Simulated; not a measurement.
Th LXXVIII, configuration [Ne] 3s2 3p1. All-electron calculation, scalar-relativistic Kohn-Sham, PBE, spin-unpolarised, spherical densities, point nucleus. Program: a radial shooting solver on a logarithmic mesh with Libxc functionals.

Unscreened Slater integrals over Kohn-Sham orbitals (eV). Empty in this configuration: 3d.

| integral | value |
|---|---|
| F0(3p,3p) | 171.86 |
| F2(3p,3p) | 85.339 |
| F0(3p,3s) | 171.79 |
| G1(3p,3s) | 111.42 |
| F0(3p,2p) | 227.41 |
| F2(3p,2p) | 59.646 |
| G0(3p,2p) | 24.187 |
| G2(3p,2p) | 26.851 |
| F0(3p,2s) | 222.74 |
| G1(3p,2s) | 19.237 |
| F0(3p,3d) | 179.92 |
| F2(3p,3d) | 85.969 |
| G1(3p,3d) | 89.388 |
| G3(3p,3d) | 60.662 |
| F0(3s,3s) | 172.17 |
| F0(3s,2p) | 224.41 |
| G1(3s,2p) | 24.199 |
| F0(3s,2s) | 221.63 |
| G0(3s,2s) | 19.719 |
| F0(3s,3d) | 180.33 |
| G2(3s,3d) | 72.269 |
| F0(2p,2p) | 458.92 |
| F2(2p,2p) | 215.97 |
| F0(2p,2s) | 435.46 |
| G1(2p,2s) | 253.02 |
| F0(2p,3d) | 244.34 |
| F2(2p,3d) | 76.635 |
| G1(2p,3d) | 73.716 |
| G3(2p,3d) | 42.521 |
| F0(2s,2s) | 421.54 |
| F0(2s,3d) | 242.71 |
| G2(2s,3d) | 62.384 |
| F0(3d,3d) | 194.49 |
| F2(3d,3d) | 101.30 |
| F4(3d,3d) | 65.731 |

Derived for the open shells (J is the average intra-shell exchange parameter used in DFT+U). 3p: J = F2/5 = 17.07 eV.

Cost: the run behind this took 0.08 s of wall time on one thread (processor not recorded).
